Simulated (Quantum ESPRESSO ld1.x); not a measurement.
Problem. Neutral uranium, 92 electrons, occupied as [Rn] 5f3 6d1 7s2. Method: scalar-relativistic Kohn-Sham, PW91, spin-unpolarised, spherical densities, point nucleus; computed with ld1.x of Quantum ESPRESSO 7.5. Some entries of the table are withheld. Estimate them.

| orbital | occ. | eigenvalue (hartree) | <r^2> (bohr^2) | r(max) (bohr) |
|---|---|---|---|---|
| 1s | 2 | -4267.30 | 0.0002612 | 0.0081 |
| 2s | 2 | (1) | 0.003904 | 0.048 |
| 2p | 6 | -662.395 | 0.003496 | 0.041 |
| 3s | 2 | -201.448 | 0.02501 | 0.136 |
| 3p | 6 | (2) | 0.02685 | 0.140 |
| 3d | 10 | -131.371 | 0.02236 | 0.114 |
| 4s | 2 | -51.3352 | 0.1156 | 0.303 |
| 4p | 6 | -39.0647 | 0.1351 | 0.326 |
| 4d | 10 | -26.7532 | (3) | 0.328 |
| 4f | 14 | -13.7033 | 0.1472 | 0.287 |
| 5s | 2 | -11.4065 | 0.4967 | 0.633 |
| 5p | 6 | -7.61693 | 0.6331 | 0.702 |
| 5d | 10 | -3.63867 | 0.8857 | 0.798 |
| 6s | 2 | -1.76087 | 2.415 | 1.35 |
| 6p | 6 | -0.85538 | 3.732 | 1.61 |
| 7s | 2 | -0.15719 | 18.62 | 3.48 |
| 5f | 3 | -0.12414 | 2.857 | 1.06 |
| 6d | 1 | -0.08698 | 13.01 | 2.41 |
| 7p | 0 | -0.04362 | 43.55 | 4.94 |

Solution. 
(1) 2s eigenvalue (hartree): -797.876
(2) 3p eigenvalue (hartree): -163.861
(3) 4d <r^2> (bohr^2): 0.1474

The calculation behind this took 3.3 s on one thread (processor not recorded).
